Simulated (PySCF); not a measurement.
Species: C₆H₁₀Se.
Atom-mapped SMILES: `[CH:1]#[C:2][C@@H:3]([CH2:4][CH3:5])[CH2:6][SeH:7]` (hydrogens: H8 on C1; H9 on C3; H10, H11 on C4; H12, H13, H14 on C5; H15, H16 on C6; H17 on Se7)

Geometry (PBE0-D3(BJ)/def2-SVP, Å), atoms numbered from 1 in this order:
```xyz
17
C6H10Se angstrom
C      0.914    0.972   -2.168
C      0.379    0.644   -1.132
C     -0.240    0.219    0.122
C     -0.253   -1.314    0.251
C     -1.029   -2.016   -0.850
C      0.451    0.853    1.333
Se     0.398    2.803    1.407
H      1.381    1.277   -3.086
H     -1.291    0.565    0.108
H      0.791   -1.672    0.266
H     -0.684   -1.566    1.235
H     -2.085   -1.702   -0.855
H     -1.006   -3.107   -0.716
H     -0.607   -1.785   -1.840
H      1.523    0.604    1.331
H      0.020    0.459    2.265
H     -1.039    2.871    1.724
```

The calculation used PBE0-D3(BJ)/def2-SVP geometry optimisation, gas phase in PySCF.

Masses are those of the commonest isotopes; rigid-rotor values at the optimised geometry. The values belong to one conformer with, in the numbering `[CH:1]#[C:2][C@@H:3]([CH2:4][CH3:5])[CH2:6][SeH:7]`, C2–C3–C4–C5 -61°, C2–C3–C6–Se7 61°, C3–C6–Se7–H 71°.

Question: Give the principal moments of inertia and the rotational constants in MHz.

Answer: Ia = 153.22, Ib = 635.28, Ic = 750.49 u·Å²; 505379 MHz·u·Å²/I gives A = 3298, B = 795.5, C = 673.4 MHz.

Question: What kind of rotor is it?

Answer: A near-prolate asymmetric top: κ = (2 × 795.5 − 3298 − 673.4)/(3298 − 673.4) = -0.91.

Question: What does the inertial defect say?

Answer: Not planar: Δ = Ic − Ia − Ib = -38.01 u·Å². For a rigid frame Δ = −2 Σ m c², so Σ m c² = 19.01 u·Å² lies off the ab plane: 10.79 from hydrogen and 8.22 from heavier atoms. The atom farthest from that plane is 1.63 Å away.

Question: Give the other two planar moments, Paa and Pbb, and the rms extents of the mass along the axes.

Answer: Paa = Σ m a² = (Ib + Ic − Ia)/2 = 616.28 and Pbb = Σ m b² = (Ia + Ic − Ib)/2 = 134.21 u·Å². With the mass M = 161.99 u, the rms extents √(P/M) along a, b and c are 1.95, 0.91, 0.34 Å.

Question: Where do the levels up to J = 5 lie, in MHz?

Answer: Above 0(0,0):
J = 1: 1(0,1) 1469, 1(1,1) 3972, 1(1,0) 4094
J = 2: 2(0,2) 4402, 2(1,2) 6787, 2(1,1) 7154, 2(2,1) 14662, 2(2,0) 14667
J = 3: 3(0,3) 8792, 3(1,3) 11008, 3(1,2) 11741, 3(2,2) 19069, 3(2,1) 19091, 3(3,1) 31891, 3(3,0) 31891
J = 4: 4(0,4) 14624, 4(1,4) 16631, 4(1,3) 17852, 4(2,3) 24941, 4(2,2) 25006, 4(3,2) 37775, 4(3,1) 37776, 4(4,1) 55715, 4(4,0) 55715
J = 5: 5(0,5) 21883, 5(1,5) 23653, 5(1,4) 25482, 5(2,4) 32276, 5(2,3) 32427, 5(3,3) 45134, 5(3,2) 45137, 5(4,2) 63069, 5(4,1) 63069, 5(5,1) 86135, 5(5,0) 86135
Those of J = 1 are B + C, A + C and A + B.

Question: Which types of transition are allowed, and where do some lines up to J = 5 fall?

Answer: The dipole components are |μa| = 1.25 D, |μb| = 1.16 D, |μc| = 0.15 D. The squared components, which scale the intensities, stand as 1.00 : 0.86 : 0.01 (a : b : c). Some lines, for components of 0.1 D or more:

```json
{"type": "b", "branch": "R", "J(Ka,Kc)": "2(0,2) ← 1(1,1)", "MHz": "431", "lower level (cm⁻¹)": "0.132"}
{"type": "a", "branch": "Q", "J(Ka,Kc)": "5(1,4) ← 5(1,5)", "MHz": "1829", "lower level (cm⁻¹)": "0.789"}
{"type": "a", "branch": "R", "J(Ka,Kc)": "2(0,2) ← 1(0,1)", "MHz": "2933", "lower level (cm⁻¹)": "0.049"}
{"type": "b", "branch": "R", "J(Ka,Kc)": "5(0,5) ← 4(1,4)", "MHz": "5252", "lower level (cm⁻¹)": "0.555"}
{"type": "a", "branch": "R", "J(Ka,Kc)": "4(0,4) ← 3(0,3)", "MHz": "5832", "lower level (cm⁻¹)": "0.293"}
{"type": "a", "branch": "R", "J(Ka,Kc)": "4(3,2) ← 3(3,1)", "MHz": "5884", "lower level (cm⁻¹)": "1.064"}
{"type": "a", "branch": "R", "J(Ka,Kc)": "4(3,1) ← 3(3,0)", "MHz": "5885", "lower level (cm⁻¹)": "1.064"}
{"type": "a", "branch": "R", "J(Ka,Kc)": "4(2,2) ← 3(2,1)", "MHz": "5916", "lower level (cm⁻¹)": "0.637"}
{"type": "a", "branch": "R", "J(Ka,Kc)": "5(0,5) ← 4(0,4)", "MHz": "7259", "lower level (cm⁻¹)": "0.488"}
{"type": "a", "branch": "R", "J(Ka,Kc)": "5(2,3) ← 4(2,2)", "MHz": "7420", "lower level (cm⁻¹)": "0.834"}
{"type": "c", "branch": "Q", "J(Ka,Kc)": "2(2,1) ← 2(1,1)", "MHz": "7509", "lower level (cm⁻¹)": "0.239"}
{"type": "c", "branch": "R", "J(Ka,Kc)": "4(1,3) ← 3(0,3)", "MHz": "9060", "lower level (cm⁻¹)": "0.293"}
{"type": "c", "branch": "R", "J(Ka,Kc)": "2(2,1) ← 1(1,1)", "MHz": "10691", "lower level (cm⁻¹)": "0.132"}
{"type": "b", "branch": "R", "J(Ka,Kc)": "3(2,1) ← 2(1,2)", "MHz": "12303", "lower level (cm⁻¹)": "0.226"}
{"type": "b", "branch": "Q", "J(Ka,Kc)": "4(3,1) ← 4(2,2)", "MHz": "12770", "lower level (cm⁻¹)": "0.834"}
{"type": "c", "branch": "Q", "J(Ka,Kc)": "3(3,1) ← 3(2,1)", "MHz": "12800", "lower level (cm⁻¹)": "0.637"}
{"type": "b", "branch": "Q", "J(Ka,Kc)": "5(3,3) ← 5(2,4)", "MHz": "12858", "lower level (cm⁻¹)": "1.077"}
{"type": "b", "branch": "R", "J(Ka,Kc)": "4(2,3) ← 3(1,2)", "MHz": "13200", "lower level (cm⁻¹)": "0.392"}
{"type": "c", "branch": "R", "J(Ka,Kc)": "5(2,4) ← 4(1,4)", "MHz": "15645", "lower level (cm⁻¹)": "0.555"}
{"type": "c", "branch": "R", "J(Ka,Kc)": "3(3,0) ← 2(2,0)", "MHz": "17225", "lower level (cm⁻¹)": "0.489"}
{"type": "c", "branch": "R", "J(Ka,Kc)": "3(3,1) ← 2(2,1)", "MHz": "17229", "lower level (cm⁻¹)": "0.489"}
{"type": "c", "branch": "Q", "J(Ka,Kc)": "4(4,1) ← 4(3,1)", "MHz": "17939", "lower level (cm⁻¹)": "1.260"}
{"type": "c", "branch": "R", "J(Ka,Kc)": "4(3,2) ← 3(2,2)", "MHz": "18706", "lower level (cm⁻¹)": "0.636"}
{"type": "b", "branch": "R", "J(Ka,Kc)": "5(3,2) ← 4(2,3)", "MHz": "20195", "lower level (cm⁻¹)": "0.832"}
{"type": "c", "branch": "Q", "J(Ka,Kc)": "5(5,1) ← 5(4,1)", "MHz": "23066", "lower level (cm⁻¹)": "2.104"}
{"type": "b", "branch": "Q", "J(Ka,Kc)": "5(5,1) ← 5(4,2)", "MHz": "23066", "lower level (cm⁻¹)": "2.104"}
{"type": "c", "branch": "R", "J(Ka,Kc)": "4(4,0) ← 3(3,0)", "MHz": "23824", "lower level (cm⁻¹)": "1.064"}
{"type": "b", "branch": "R", "J(Ka,Kc)": "5(4,1) ← 4(3,2)", "MHz": "25294", "lower level (cm⁻¹)": "1.260"}
```

Question: Estimate the classical rotational partition function at 50 K, 298.15 K and 500 K.

Answer: Point group C1, symmetry number σ = 1; q = (√π/σ)·√((kT/h)³/(ABC)), k/h = 20836.6 MHz/K: 44800 at 50 K, 653000 at 298.15 K, 1420000 at 500 K.

No PBE0-D3(BJ)/def2-SVP frequencies stand behind this structure, so it isn't proved a minimum. Constants of a rigid frame at the computed geometry: no zero-point averaging, no centrifugal distortion. A rigid rotor knows nothing of internal rotation, which can split or shift real lines.

The PBE0-D3(BJ)/def2-SVP geometry optimisation behind this (17 atoms in its input) took 83 s of wall time on one thread (processor not recorded).
